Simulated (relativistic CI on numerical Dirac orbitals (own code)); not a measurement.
One change at a time: Ts VII

Base calculation: Dirac-Coulomb-Breit CI, separate exchange-only KLI orbitals for each configuration, model QED, unscaled Slater integrals.

Configuration list (outside the closed core [Rn] 5f14): 6d¹⁰7s, 6d⁹7s², 6d¹⁰7p, 6d¹⁰7d, 6d⁹7s6f, 6d⁹7s7p, 6d¹⁰7f, 6d¹⁰6f, 6d¹⁰8s, 6d⁹7s6g, 6d¹⁰8p. Double excitations out of closed p, d and f shells are left out; levels of such configurations are missing from the list, as are those of other unlisted configurations, and high levels can miss mixing partners.

The lowest level and the first level of each name with at least 55 % of one term (blank where a level has no safe partner in the second run):

```
         Level  Base (cm⁻¹)  Shift (cm⁻¹)
  6d¹⁰7s ²S1/2            0             0
  6d⁹7s² ²D5/2        73068         -1042
 6d¹⁰7p ²P°1/2       109501          -812
  6d⁹7s² ²D3/2       122064          -111
6d⁹7s7p ⁴F°3/2       212500          -930
 6d¹⁰7p ²P°3/2       223220          +396
6d⁹7s7p ⁴D°1/2       235103          -900
6d⁹7s7p ⁴F°9/2       279237          -418
6d⁹7s7p ⁴D°7/2       290065          -414
6d⁹7s7p ²P°1/2       295118          -391
6d⁹7s7p ²F°7/2       305724          -297
6d⁹7s7p ⁴P°1/2       328605          +475
 6d¹⁰6f ²F°5/2       331780         +1047
 6d¹⁰6f ²F°7/2       332140          +936
```

At this charge configurations can still be misplaced by up to about 7 % of their energy. Levels and lines within the n = 5 or 6 shells can be off by up to 10 % or somewhat more, and those that change n by about 2 %, since core polarisation is missing.

**Question.** One thing was changed in a second run, which moved the levels as shown. Which?
A. QED terms removed
B. configuration mixing switched off
C. non-relativistic limit
D. Breit term removed

**Answer.** D. Breit term removed. The Breit term mainly narrows fine-structure intervals, so removing it widens them.

LS names give the leading component of a level, which can be under half, so a name can repeat, a term be missing and a line seem to break the LS rules.

Cost: of two timed runs behind this, the shorter took 1.3 s of wall time and the longer 1.4 s, on one thread of Arm Neoverse V2. The hosts were shared with other jobs, which can slow a run.
